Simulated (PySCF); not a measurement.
# A survey of 29Si NMR shifts

Gas phase, one computed conformer, non-relativistic, one averaged value for each set of equivalent atoms. Structure optimised with GFN2-xTB; shielding tensors at PBE0/pcSseg-1 (GIAO); PySCF 2.14.0 with density-fitted response routines.

Shieldings were converted by a linear fit to measured shifts: 29Si (scatter 8.9 ppm rms, 25.8 ppm with the 6 outliers that the fit left out vs TMS, solution or neat liquid). A few per cent of atoms miss by over 2 rms, more outside the fitted compound classes.

(1) Give the 29Si shifts of `[SiH3]c1ccccn1`, `C=CC[Si@@H](CC#N)[SiH2]N`, `C[SiH](C)n1ccc([SiH3])n1`, `[SiH3]c1ccncc1`, `N#CCC#CC[SiH3]`, `C=C1C[C@@H](C#N)[SiH2]1`.

(2) Order these by 29Si shift, lowest first.
A. CCO[Si](C)(N)N
B. [SiH3]c1ccccn1
C. [SiH2]=P

Answers

(1) 
```tsv
compound	environment	δ (ppm)
[SiH3]c1ccccn1	silicon bonded to C, 3 H	-68.2
[CH2:1]=[CH:2][CH2:3][Si@@H:4]([CH2:5][C:6]#[N:7])[SiH2:8][NH2:9]	Si4: silicon bonded to 2 C, Si, H	-41.7
[CH2:1]=[CH:2][CH2:3][Si@@H:4]([CH2:5][C:6]#[N:7])[SiH2:8][NH2:9]	Si8: silicon bonded to N, Si, 2 H	-52.7
[CH3:1][SiH:2]([CH3:3])[n:4]1[cH:5][cH:6][c:7]([SiH3:8])[n:9]1	Si2: silicon bonded to 2 C, N, H	-11.4
[CH3:1][SiH:2]([CH3:3])[n:4]1[cH:5][cH:6][c:7]([SiH3:8])[n:9]1	Si8: silicon bonded to C, 3 H	-75.1
[SiH3]c1ccncc1	silicon bonded to C, 3 H	-63.5
N#CCC#CC[SiH3]	silicon bonded to C, 3 H	-63.5
C=C1C[C@@H](C#N)[SiH2]1	silicon bonded to 2 C, 2 H, in a 4-membered ring	-30.8
```

(2) B (-68.2 ppm, silicon bonded to C, 3 H), A (-26.4 ppm, silicon bonded to C, 2 N, O), C (163.8 ppm, silicon bonded to P, 2 H).

Time and hardware: 9 timed runs behind this (PBE0/pcSseg-1 NMR shielding; inputs of 5 to 21 atoms) needed 5 s to 1.7 min of wall time each (median 37 s), on one thread of various Arm Neoverse and Intel Xeon processors (where recorded). Some hosts were shared with other jobs.
